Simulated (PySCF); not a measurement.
Isomers of C5H12O2Si, from PBE0-D3(BJ)/def2-SVP geometry optimisation, gas phase in PySCF 2.14.0. One conformer each, no zero-point energy, no frequencies.

Question: Which isomer lies lower at this level?
A. `[CH3:1][CH2:2][O:3][C@@H:4]1[CH2:5][CH2:6][SiH2:7][O:8]1` with C1–C2–O3–C4 -179°, C2–O3–C4–C5 -177°, O3–C4–C5–C6 -75°, C4–C5–C6–Si7 -33°, C5–C6–Si7–O8 13°, C6–Si7–O8–C4 12°: A = 3116, B = 1086, C = 995.5 MHz, dipole 0.80 D
B. `[CH3:1][CH2:2][O:3][C@@H:4]1[CH2:5][O:6][SiH2:7][CH2:8]1` with C1–C2–O3–C4 175°, C2–O3–C4–C5 -168°, O3–C4–C5–O6 -165°, C4–C5–O6–Si7 26°, C5–O6–Si7–C8 -4°, O6–Si7–C8–C4 -18°: A = 4763, B = 832.8, C = 743.0 MHz, dipole 2.30 D

Answer: A. That is `CCO[C@@H]1CC[SiH2]O1`, 10.5 kcal/mol below the other.

```json
{"SMILES": "CCO[C@@H]1CC[SiH2]O1", "mapped SMILES": "[CH3:1][CH2:2][O:3][C@@H:4]1[CH2:5][CH2:6][SiH2:7][O:8]1", "E (Eh)": "-636.87902", "relative (kcal/mol)": "0.0", "relative (kJ/mol)": "0.0", "dipole (D)": "0.80"}
{"SMILES": "CCO[C@@H]1CO[SiH2]C1", "mapped SMILES": "[CH3:1][CH2:2][O:3][C@@H:4]1[CH2:5][O:6][SiH2:7][CH2:8]1", "E (Eh)": "-636.86237", "relative (kcal/mol)": "10.5", "relative (kJ/mol)": "43.7", "dipole (D)": "2.30"}
```

Cost: of two timed runs behind this (PBE0-D3(BJ)/def2-SVP geometry optimisation; inputs of 20 atoms), the shorter needed 2 min of wall time and the longer 3.7 min, on one thread of Arm Neoverse N1 or Arm Neoverse V1. The hosts were shared with other jobs, which can slow a run.
